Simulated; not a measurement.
GeH2MeEt (C₃H₁₀Ge), relaxed as a singlet with RKS PBE-D4/def2-SVP, starting from the GFN2-xTB geometry. Force threshold 0.02 eV/Å.

Another isomer (singlet) lies 0.41 eV lower at PBE0-D4/def2-TZVP; other spin states weren't run for this one.

Start:

```csv
atom,x (Å),y (Å),z (Å)
C1,2.319,-0.627,-0.003
C2,-0.915,-0.335,-0.402
C3,-2.185,0.422,-0.038
Ge4,0.725,0.467,0.371
H5,0.919,1.861,-0.170
H6,0.561,0.641,1.858
H7,3.219,-0.154,0.378
H8,2.442,-0.774,-1.073
H9,2.228,-1.606,0.462
H10,-0.995,-1.370,-0.063
H11,-0.808,-0.371,-1.488
H12,-3.059,-0.045,-0.489
H13,-2.322,0.437,1.042
H14,-2.128,1.452,-0.384
```

Q: Estimate the energy that the relaxation releases and the steps that it takes.

A: 11.5 kJ/mol, in 7 steps; 7.5 s on 4 threads of Arm Neoverse V1 on a shared host. The force fell under the threshold at step 5, but the optimiser went on. No frequencies were taken in this run, so the end may be a saddle point.

Q: Does the start keep its bonding?

A: By distances, no bond broke or formed. The bond that changes most is Ge4–H6, from 1.51 to 1.56 Å (atoms count from 1).

Q: Predict the relaxed structure.

A: 
Cartesian coordinates in Å:
```
C 2.3170 -0.6217 -0.0325
C -0.9070 -0.3507 -0.3612
C -2.1863 0.4350 -0.0621
Ge 0.7292 0.4610 0.3994
H 0.8999 1.9021 -0.1694
H 0.5740 0.5764 1.9459
H 3.2309 -0.1669 0.3969
H 2.4456 -0.6969 -1.1304
H 2.2086 -1.6446 0.3793
H -0.9751 -1.3873 0.0338
H -0.7473 -0.4482 -1.4568
H -3.0825 -0.0491 -0.5047
H -2.3683 0.5235 1.0295
H -2.1387 1.4673 -0.4677
```
Bond lengths: 2 × C–Ge 1.97 to 1.98 Å; 1 × C–C 1.53 Å; 8 × C–H 1.11 Å; 2 × Ge–H 1.56 Å.
